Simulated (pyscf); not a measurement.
Optimised with ωB97X-D3(BJ)/def2-SVP in PySCF.

Task: Estimate the classical barrier height and the reaction energy of `[CH3][Cd][SeH]` + `[TeH2]` -> `[CH3][Cd][TeH]` + `[SeH2]` at ωB97M-D3(BJ)/def2-TZVP. The step runs on the singlet surface, breaks Cd–Se, H–Te and forms Cd–Te, H–Se; take the separated reactants as zero.

Result: ΔE‡ = 0.43 eV, ΔE = -0.15 eV. Zero-point energy shifts the barrier by -0.01 eV. It is a four-centre exchange, with an imaginary mode of 753i cm⁻¹. On the reactant side the descent ends in an adduct with a Cd–Te contact (not fully relaxed), 0.36 eV under the separated species and 0.51 eV under the saddle at ωB97X-D3(BJ)/def2-TZVP. On the product side the descent ends in an adduct with a Cd–Se contact (not fully relaxed), 0.32 eV under the separated species and 0.70 eV under the saddle at ωB97X-D3(BJ)/def2-TZVP. What is counted as formed (Cd–Te) is already present as a longer contact in the reactant adduct; forming that adduct is a step of its own. What is counted as broken (Cd–Se) persists as a longer contact in the product adduct; parting that adduct is a step of its own. At ωB97X-D3(BJ)/def2-TZVP the barrier from the zero used here is 0.15 eV. This is the saddle that the search found; another between the same sides may lie lower. Elements up to Kr have no core potential and no relativistic terms here. Elements past Kr carry the def2 core potentials, without spin-orbit coupling.
